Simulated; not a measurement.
imidazole (C$_{3}$H$_{4}$N$_{2}$), singlet, geometry from GFN2-xTB. Base run: B3LYP/STO-3G.

Geometry (Å):
```xyz
9

C     -0.8793    -0.7634     0.0486
C     -0.9620     0.5643    -0.2542
N      0.3181     1.0381    -0.1849
C      1.1033    -0.0135     0.1524
N      0.4116    -1.1058     0.2986
H     -1.6621    -1.4925     0.1027
H     -1.7924     1.1915    -0.5044
H      0.6101     1.9866    -0.3537
H      2.1646     0.0638     0.2791
```
Charge 0, spin multiplicity 1.
All else is at the program's defaults.

Each row names what was changed in the base input (with any setting that the change needs).

```
change               basis functions      E (Eh)  core-seconds (rough)
-------------------  ---------------  ----------  --------------------
base                              29  -223.31794                     1
basis = 3-21G                     53  -224.95522                     2
basis = 6-31G                     53  -226.13787                     2
basis = def2-SV(P)                78  -226.04040                     3
basis = pc-1                      90  -226.18228                     3
basis = pcseg-1                   90  -226.17889                     3
basis = 6-31G**                   95  -226.22182                     3
basis = 6-31+G*                  103  -226.22545                     4
basis = 6-311G**                 114  -226.27596                     3
basis = aug-cc-pVDZ              151  -226.24826                     7
basis = pcseg-2                  206  -226.30872                     8
basis = cc-pVTZ                  206  -226.30068                     6
basis = aug-cc-pVTZ              322  -226.30465                    20
```

Totals compare only among sets that treat the same electrons; sets with core potentials leave the core out.
